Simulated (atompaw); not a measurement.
Logarithmic derivatives: nitrogen (N), PAW (atompaw)

nitrogen, PAW, made with atompaw 4.2.0.5 (PBE, scalar-relativistic). Core [He], reference 2s2 2p2 (charge +1). Waves: 2s (bound): rc 2.20 bohr; 2s channel at -0.65 Ry: rc 0.95 bohr; 2p (bound): rc 2.20 bohr; 2p channel at -1 Ry: rc 2.20 bohr. Local part: troulliermartins scheme with l = 2 at 0 Ry, radius 1.80 bohr. Core correction: smooth core density matched at 1.70 bohr. Augmentation charge: besselshape compensation charge, radius 1.06 bohr; PAW radius 2.20 bohr; waves and projectors: custom rrkj gramschmidtortho.

The phase is arctan(r·u′/u) with u = r·R(r), unwrapped; energies in Ry, scanned from -4 to 5 Ry. A pole is an energy at which the radial function vanishes at the test radius. The pseudo phase is shifted by a multiple of π to meet the all-electron one at the reference energy, and phase errors are pseudo minus all-electron; the curves can meet again beyond the range given. Levels narrower than the energy grid can be missing from the lists of poles.

```csv
channel,radius (bohr),reference energy (Ry),"poles, all-electron","poles, pseudo",unbroken range about the reference energy with phases within 0.05 rad,phase error 1 Ry above the reference energy (rad)
s,2.21,-2.39,-2.02,-2.02,below 1.3,+0.000
p,2.21,-1.52,-1.13,"-1.13, 3.75",below 0.9,-0.000
```

Phases in the p channel:

| E (Ry) | all-electron | pseudo |
| --- | --- | --- |
| -4.00 | 1.301 | 1.300 |
| -3.52 | 1.271 | 1.269 |
| -3.04 | 1.224 | 1.223 |
| -2.56 | 1.137 | 1.136 |
| -2.08 | 0.883 | 0.882 |
| -1.60 | -0.802 | -0.802 |
| -1.12 | -1.575 | -1.575 |
| -0.64 | -1.744 | -1.745 |
| -0.16 | -1.853 | -1.855 |
| 0.32 | -1.973 | -1.981 |
| 0.80 | -2.160 | -2.198 |
| 1.28 | -2.544 | -2.729 |
| 1.76 | -3.331 | -3.747 |
| 2.24 | -4.018 | -4.297 |
| 2.72 | -4.326 | -4.513 |
| 3.20 | -4.476 | -4.627 |
| 3.68 | -4.564 | -4.703 |
| 4.16 | -4.623 | -4.762 |
| 4.64 | -4.668 | -4.817 |

Timing: the atompaw run behind this needed 0.4 s of wall time on one thread (processor not recorded).
